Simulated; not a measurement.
Species: neutral thallium. Configuration: [Xe] 4f14 5d9 6s2 6p2 (not the ground configuration).

All-electron calculation, Dirac Kohn-Sham, LDA (Slater exchange, VWN5 correlation), spin-unpolarised, spherical densities, point nucleus; open shells fill j = l - 1/2 first. Program: a radial shooting solver on a logarithmic mesh with Libxc functionals.

Energy parts (hartree):
total: -20277.4264
kinetic: 23500.9676
electron-nucleus: -51246.6406
Hartree: 7838.8286
exchange-correlation: -370.5820

Orbitals (lengths in bohr, moments of r in powers of bohr; <r^-3> diverges for s and p1/2; r(max) is where P^2 peaks):
| orbital | occ. | eigenvalue (hartree) | <r^2> | <r^-3> | <1/r> | r(max) | small-component weight |
|---|---|---|---|---|---|---|---|
| 1s1/2 | 2 | -3139.396 | 0.0003691 | - | 99.47 | 0.01003 | 9.52e-02 |
| 2s1/2 | 2 | -558.6797 | 0.005552 | - | 24.54 | 0.05838 | 2.19e-02 |
| 2p1/2 | 2 | -536.3713 | 0.003914 | - | 24.48 | 0.04280 | 2.20e-02 |
| 2p3/2 | 4 | -460.5282 | 0.005098 | 22380 | 19.68 | 0.05041 | 1.94e-02 |
| 3s1/2 | 2 | -133.4494 | 0.03602 | - | 8.997 | 0.1643 | 7.34e-03 |
| 3p1/2 | 2 | -123.3834 | 0.03276 | - | 8.909 | 0.1531 | 7.30e-03 |
| 3p3/2 | 4 | -106.5253 | 0.03913 | 5255 | 7.654 | 0.1685 | 6.54e-03 |
| 3d3/2 | 4 | -89.88734 | 0.02988 | 921.6 | 7.556 | 0.1309 | 6.44e-03 |
| 3d5/2 | 6 | -86.28497 | 0.03161 | 756.3 | 7.275 | 0.1351 | 6.23e-03 |
| 4s1/2 | 2 | -29.88418 | 0.1734 | - | 3.819 | 0.3695 | 2.52e-03 |
| 4p1/2 | 2 | -25.55131 | 0.1762 | - | 3.710 | 0.3671 | 2.43e-03 |
| 4p3/2 | 4 | -21.44306 | 0.2081 | 1284 | 3.272 | 0.3987 | 2.13e-03 |
| 4d3/2 | 4 | -14.36557 | 0.2173 | 203.6 | 3.075 | 0.3903 | 1.93e-03 |
| 4d5/2 | 6 | -13.59917 | 0.2284 | 163.2 | 2.976 | 0.3999 | 1.86e-03 |
| 5s1/2 | 2 | -4.96861 | 0.8588 | - | 1.579 | 0.8075 | 6.70e-04 |
| 4f5/2 | 6 | -4.45103 | 0.2592 | 35.27 | 2.625 | 0.3552 | 1.49e-03 |
| 4f7/2 | 8 | -4.28179 | 0.2665 | 33.44 | 2.587 | 0.3597 | 1.46e-03 |
| 5p1/2 | 2 | -3.50470 | 0.9915 | - | 1.456 | 0.8480 | 5.84e-04 |
| 5p3/2 | 4 | -2.74664 | 1.200 | 233.2 | 1.295 | 0.9260 | 4.93e-04 |
| 5d3/2 | 4 | -0.74421 | 2.055 | 23.45 | 0.9949 | 1.088 | 3.02e-04 |
| 5d5/2 | 5 | -0.65861 | 2.223 | 18.16 | 0.9554 | 1.122 | 2.81e-04 |
| 6s1/2 | 2 | -0.41083 | 6.456 | - | 0.5399 | 2.021 | 9.38e-05 |
| 6p1/2 | 2 | -0.15332 | 11.37 | - | 0.4102 | 2.476 | 5.21e-05 |
| 6p3/2 | 0 | -0.10414 | 15.46 | 13.89 | 0.3495 | 2.852 | 3.73e-05 |

The highest occupied level is 6p1/2 at -4.172 eV. The density falls to 0.001 e/bohr^3 at r = 4.66 bohr.

The calculation behind this took 0.22 s on one thread (processor not recorded).
